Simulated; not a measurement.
C4H10B, SMILES CC[B]CC, multiplicity 2.

The structure is a stationary point at r2SCAN-D4/def2-SVP. The isomer is the one that the SMILES or the coordinates give; other isomers of the formula were not compared. The values are those of a single conformer.

Two levels are set side by side: PBE/def2-TZVPD and CAM-B3LYP/def2-TZVPD. Energy differences of separate SCF runs at the same geometry; the states with an electron removed or added have multiplicity 1 and 1. Differences are taken from unrounded values.

```tsv
quantity	CAM-B3LYP	PBE	PBE minus CAM-B3LYP
vertical ionisation energy (eV)	7.16	6.98	-0.18
```
